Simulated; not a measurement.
Input (CCSD(T)/def2-SVPD):

Input:
```yaml
crystal:
  periodic: [false, false, false]
  atoms:
    - {symbol: Bi, position_ang: [-0.00000000, -0.00000000, -0.41843494]}
    - {symbol: Cl, position_ang: [0.00000000, 0.00000000, 2.04294704]}
basis:
  gaussian:
    orbitals: def2-SVPD
magnetization: {spin_polarized: true, initial_magnetization: 2}
correlation: {method: ccsd_t, electrons: outside_noble_gas}
output: {forces: true}
```

Output:

```
Functional definition: HF
integrals: 0.05 GiB planned
652 factors; integrals over basis functions are off by at most 1.7e-4 eV
mean field: 0.17 GiB planned
mean field evaluation 1: about -18311.7660 eV, gradient 9.1e0 eV
mean field evaluation 2: about -18311.7723 eV, gradient 9.1e0 eV
mean field evaluation 4: about -18312.5156 eV, gradient 1.3e0 eV
mean field evaluation 8: about -18312.5517 eV, gradient 6.8e-3 eV
mean field evaluation 16: about -18312.5095 eV, gradient 1.3e0 eV
mean field evaluation 32: about -18309.7536 eV, gradient 1.1e-2 eV
mean field evaluation 64: about -18309.7536 eV, gradient 9.7e-4 eV
mean field -18312.55168565 eV, -672.9738617541 hartree, gradient 1.6e-6 eV, S^2 2.013963; 1 other end points of the search recorded, 0 dependent functions left out
determinant -18312.55168565 eV, -672.9738617541 hartree, with singles and doubles -18318.43258258 eV, -673.1899807303 hartree
determinant -18309.75355976 eV, -672.8710325245 hartree, with singles and doubles -18315.80756213 eV, -673.0935130082 hartree
14 core orbitals not correlated
reference -18312.55168565 eV, -672.9738617541 hartree; 7, 5 occupied and 38, 40 virtual orbitals, 652 factors
densities: 0.18 GiB planned
second order -5.35237902 eV of doubles, -0.00000000 eV of singles
coupled cluster: 0.15 GiB planned
cycle   1  -5.88577654 eV  change   -1.2e-1 eV  update   2.2e-2
cycle   2  -5.89929211 eV  change   -1.4e-2 eV  update   5.4e-3
cycle   3  -5.90145927 eV  change   -2.2e-3 eV  update   2.6e-3
cycle   4  -5.90209516 eV  change   -6.4e-4 eV  update   7.1e-4
cycle   5  -5.90207253 eV  change    2.3e-5 eV  update   3.4e-4
cycle   6  -5.90211849 eV  change   -4.6e-5 eV  update   1.5e-4
cycle   7  -5.90212279 eV  change   -4.3e-6 eV  update   5.7e-5
cycle   8  -5.90212213 eV  change    6.6e-7 eV  update   1.6e-5
cycle   9  -5.90212461 eV  change   -2.5e-6 eV  update   5.0e-6
cycle  10  -5.90212514 eV  change   -5.2e-7 eV  update   1.8e-6
cycle  11  -5.90212532 eV  change   -1.8e-7 eV  update   6.1e-7
perturbative correction -0.17190956 eV, -0.0063175599 hartree
the calculation of the forces begins
Total energy: -18318.62572052 eV, -673.1970784187 hartree
Atom 0 at    -0.000000    -0.000000    -0.418435 Å, force    -0.000000     0.000000    -0.772196 eV/Å
Atom 1 at     0.000000     0.000000     2.042947 Å, force     0.000000    -0.000000     0.772196 eV/Å
Dipole moment:     0.000000     0.000000    -0.679254 e Å
```
